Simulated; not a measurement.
Results of a calculation; reference values are marked as such.
Q: Coulomb parameter of the 5f shell of neutral einsteinium in the model configuration [Rn] 5f9 7s2 7p2, as a second difference U = [E(n + 0.25) + E(n - 0.25) - 2 E(n)] / (0.25)^2 with all orbitals relaxed. "Bare": the charge of the atom changes with n. "Screened": the 7p shell takes up the change at fixed total charge, which measures U(5f,5f) + U(7p,7p) - 2 U(5f,7p). Code: a radial shooting solver on a logarithmic mesh with Libxc functionals. Model: scalar-relativistic Kohn-Sham, BLYP, spin-unpolarised, spherical densities, finite nucleus; Fermi nuclear charge, rms radius 5.85 fm (estimated from 0.836 A^(1/3) + 0.57 fm). Estimate both.

A: U(bare) = 12.666 eV, U(screened by 7p) = 6.848 eV, against the Slater integral F0(5f,5f) = 23.287 eV with frozen orbitals. The step up makes a negative ion, whose loosely bound charge lowers the bare value.

Time and hardware: 5 timed runs behind this took 0.26 to 0.27 s of wall time each (median 0.27 s), on one thread (processor not recorded).
